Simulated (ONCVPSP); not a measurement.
What one change does to a pseudopotential (neptunium, ONCV)

- Element: Np (Z = 93)
- Generator: ONCVPSP 4.0.1
- Type: optimised norm-conserving Vanderbilt (ONCV)
- Functional: PBE
- Relativity: scalar-relativistic
- Frozen core: [Xe] 4f14 5d10
- Valence charge: 15
- Reference configuration: 5f4 6s2 6p6 6d1 7s2
- Partial waves: 6s+7s: rc 2.60 bohr, ncon 4, nbas 8, qcut 3.6 1/bohr, 2 projectors; 6p: rc 1.85 bohr, ncon 5, nbas 9, qcut 4.1 1/bohr, 2 projectors, debl 1.7 Ha; 6d: rc 2.70 bohr, ncon 3, nbas 6, qcut 3.3 1/bohr, 2 projectors, debl 1.3 Ha; 5f: rc 1.95 bohr, ncon 4, nbas 8, qcut 8.8 1/bohr, 2 projectors, debl 1.5 Ha
- Local potential: polynomial inside 1.50 bohr (lpopt 5, dvloc0 0 Ha)
- Core correction: polynomial model core, fcfact 0.25

Change: all radii but the core radius scaled by about 1.15 (s 2.98, p 2.12, d 3.10, f 2.24 bohr); local potential polynomial inside 1.72 bohr (lpopt 5, dvloc0 0 Ha).

Cutoffs: the cutoffs (Ha) at which the residual kinetic energy of the hardest occupied pseudo-wave falls to 1 and 0.1 mHa per electron; they do not see the model core or the augmentation charge, which bear on the density cutoff. Errors are all-electron minus pseudo energies relative to the spin-unpolarised reference configuration.

Q: How do hardness, ghosts and transferability respond?

A: The potential gets softer (59 Ha and 74 Ha → 35 Ha and 56 Ha); the bound ghost in s disappears; the lowest positive-energy flag moves from none to s at 20.2 eV; of the 3 tests that both files solve, the error grows in 2 and shrinks in 0 by more than 15 % and 0.3 meV (median size 5.7 → 22.2 meV). A larger radius leaves more room for a smooth pseudo-wave, so fewer plane waves are needed.

```csv
quantity,base,changed
"cutoff, loose",59 Ha,35 Ha
"cutoff, tight",74 Ha,56 Ha
loose cutoff by channel,"s 4.7 Ha, p 59 Ha, d 4.8 Ha, f 31 Ha","s 3.6 Ha, p 35 Ha, d 4.5 Ha, f 28 Ha"
bound ghosts,s,none
GHOST(+) flags under 300 eV,none,"s at 20.2 eV, p at 152.2 eV, d at 198.5 eV"
tests with a reliable result,3 of 4,3 of 4
"error for 5f4 6s2 6p6 6d1 7s1, meV [ΔE 6.82 eV]",-5.7,-5.5
"error for 5f4 6s2 6p6 6d1 7s0, meV [ΔE 19.07 eV]",-19,-22
"error for 5f5 6s2 6p6 6d1 7s0, meV [ΔE 7.31 eV]",-1.5,+34
"rms error of d²Exc/dni dnj with the model core, mHa",1.70,1.92
```

 A true bound ghost makes a file unfit for plane-wave use even where its test errors are small: the radial tests pick states by their node count and pass the ghost by.

Timing: the ONCVPSP run behind this needed 7.5 s of wall time on one thread (processor not recorded).
